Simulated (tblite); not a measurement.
Species: C7H11ClO.
Cartesian coordinates in Å at the GFN2-xTB level; atoms count from 1:
```xyz
20
C7H11ClO angstrom
C      1.6450   -0.9683    0.7423
C      0.8110   -0.3470   -0.3642
C      1.1126    1.1418   -0.6165
C     -0.2580    1.5268   -0.0450
C     -0.6585    0.0377   -0.0010
C     -1.6642   -0.3590   -1.0773
C     -1.1161   -0.4185    1.3444
O     -1.2755    0.2261    2.3259
Cl    -1.4236   -2.1679    1.4114
H      2.6916   -0.9811    0.4434
H      1.3349   -1.9917    0.9390
H      1.5571   -0.3945    1.6624
H      0.8647   -0.9754   -1.2548
H      1.9683    1.5273   -0.0674
H      1.2275    1.3888   -1.6696
H     -0.8829    2.1455   -0.6844
H     -0.2087    1.9750    0.9445
H     -1.3312    0.0192   -2.0406
H     -1.7575   -1.4403   -1.1387
H     -2.6417    0.0662   -0.8568
```

All values are computed: GFN2-xTB (tblite) harmonic vibrations without scaling, gas phase. Errors from tens to a few hundred cm⁻¹ against measured bands are possible. One conformer, not necessarily the lowest.

Harmonic wavenumbers (cm⁻¹): 48.1, 51.0, 138.6, 198.7, 227.2, 246.6, 258.0, 307.4, 317.4, 386.4, 428.8, 460.6, 571.8, 651.3, 717.0, 790.4, 824.9, 916.1, 941.1, 953.0, 972.5, 1006.1, 1035.8, 1052.6, 1115.0, 1163.7, 1167.3, 1186.7, 1202.2, 1214.6, 1251.6, 1259.4, 1268.7, 1321.6, 1401.6, 1412.8, 1465.4, 1480.9, 1488.3, 1492.4, 1499.8, 1500.4, 1821.4, 2965.1, 3009.8, 3023.6, 3024.8, 3027.4, 3028.9, 3030.9, 3038.1, 3043.0, 3044.4, 3046.9.

A = 2021, B = 1110, C = 1036 MHz; mass 146.050 u (most abundant isotopes); point group C1, symmetry number 1.

Task: What is the zero-point energy?

Result: ½Σν̃ = 36249 cm⁻¹ = 103.64 kcal/mol.

Task: Give the ideal-gas entropy at 350 K and 1 bar in the rigid-rotor, harmonic-oscillator model (classical rotation).

Result: Translation 41.67, rotation 29.79, vibration 33.36: S = 104.8 cal/(mol K).

Task: And Cp and H(350 K) − H(0)?

Result: Cp = 43.52 cal/(mol K), of which vibrations give 35.57 (their classical limit is 54 R = 107.3); H(350 K) − H(0) = 8.95 kcal/mol without the zero-point energy, 6.17 from vibrations.

Task: Blend soft modes into free rotors: weight 1/[1 + (100 cm⁻¹/ν̃)⁴] for the oscillator and the rest for a rotor with moment μB/(μ + B), μ = h/(8π²ν), B = 10⁻⁴⁴ kg m². What vibrational entropy results?

Result: 30.55 cal/(mol K) in place of 33.36, which changes −T·S at 350 K by +0.98 kcal/mol.

Task: What must be added to the electronic energy to get the Gibbs energy at 350 K and 1 bar?

Result: ZPE + [H(350 K) − H(0)] − T·S = 103.64 + 8.95 − 36.69 = 75.90 kcal/mol.

Task: How do the functions run with temperature in this model?

Result: 
```csv
T (K),S (cal/(mol K)),Cp (cal/(mol K)),H − H(0) (kcal/mol),G − H(0) (kcal/mol),ln q(vib)
50,59.2,12.5,0.50,-2.46,0.58
100,69.5,18.1,1.26,-5.69,1.68
298.15,98.3,38.1,6.83,-22.47,6.61
373.15,107.7,45.9,9.98,-30.20,8.51
500,122.8,57.7,16.58,-44.83,11.73
750,149.7,74.6,33.28,-78.97,17.98
1000,172.7,85.6,53.39,-119.34,23.90
```

q(vib) and H(0) count from the zero-point level.

Hindered rotation and anharmonicity are outside this model. Other conformers, if any are populated, would add a mixing term that is left out. The structure is chiral; the term R ln 2 for an equal mix with its mirror image is left out.
